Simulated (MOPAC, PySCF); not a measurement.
[Cd(OCH3)(OH)], neutral singlet in the gas phase. 

Cartesian coordinates (Å):
```xyz
8

Cd    -0.0145    -0.0994    -0.1549
O      0.0005    -1.8888     0.6571
C     -0.5814    -2.1389     1.9063
H     -0.1408    -1.5457     2.7359
H     -0.4203    -3.2043     2.1594
H     -1.6792    -1.9703     1.9316
O      0.1920     1.6297    -1.0582
H     -0.6693     1.9529    -1.3589
```
Charge 0, multiplicity 1.

All levels are single points at this geometry (r2SCAN-D4/def2-SVP); Pople sets use spherical d functions. Orbital energies aren't observables, and empty levels follow the basis.

PBE-D3(BJ)/def2-TZVP in PySCF gives dipole (D) = 1.90.

Question: Estimate the dipole (D) from each of these levels: TPSSh-D3(BJ)/def2-TZVP in PySCF; B3LYP/6-31G* (LANL2DZ on Cd) in PySCF; B3LYP/LANL2DZ in PySCF; PBE/6-31G* (LANL2DZ on Cd) in PySCF; PM6 in MOPAC.

Answer: 
```
level                                  dipole (D)
-------------------------------------  ----------
TPSSh-D3(BJ)/def2-TZVP in PySCF              1.96
B3LYP/6-31G* (LANL2DZ on Cd) in PySCF        1.94
B3LYP/LANL2DZ in PySCF                       2.54
PBE/6-31G* (LANL2DZ on Cd) in PySCF          1.81
PM6 in MOPAC                                 3.47
```
